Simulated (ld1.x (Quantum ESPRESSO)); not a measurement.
La: TM pseudisation with PBE, scalar-relativistic reference atom.

ld1.x (Quantum ESPRESSO) 7.5 input, shortened:

```
&input
   title='La', zed=57., rel=1, dft='PBE', iswitch=3,
   config='[Xe] 4f0 5d1 6s2 6p0'
 /
 &inputp
   pseudotype=2, tm=.true., lloc=-1, rcloc=1.90,
   nlcc=.true.
 /
4
5S  1  0   2.00   0.00  2.00  2.00  0.0
5P  2  1   6.00   0.00  1.60  1.60  0.0
5D  3  2   1.00   0.00  3.95  3.95  0.0
4F  4  3   0.00   0.00  1.90  1.90  0.0
 &test
   configts(1)='4f0 5s2 5p6 5d1 6s2 6p0'
 /
```

Occupied shells without a wave of their own: 6s. They enter only through the test configuration that unscreens the potential, and ld1.x also counts them in the model core charge.

All-electron outer shells of the reference configuration (PBE, scalar-relativistic, ld1.x):

```csv
shell,level (eV),outermost node (bohr),outermost maximum (bohr)
4p,-200.00,0.34,0.63
4d,-103.85,0.32,0.68
5s,-38.92,0.77,1.41
5p,-22.40,0.83,1.58
4f,-4.35,–,0.75
6s,-3.68,1.86,3.84
5d,-3.09,0.95,2.21
6p,-1.35,2.21,4.93
```

**Question.** Does the generator finish with these settings?

**Answer.** No. ld1.x (Quantum ESPRESSO) 7.5 stopped with "run_pseudo: Errors in PS-KS equation": the pseudo-atom solver did not find the valence states with the expected number of nodes, which is the usual sign of a ghost state. Before that it printed "Warning: n=3, l=2 expected 0 nodes, found 1".

Timing: the run behind this lasted 0.59 s of wall time on one thread (processor not recorded).
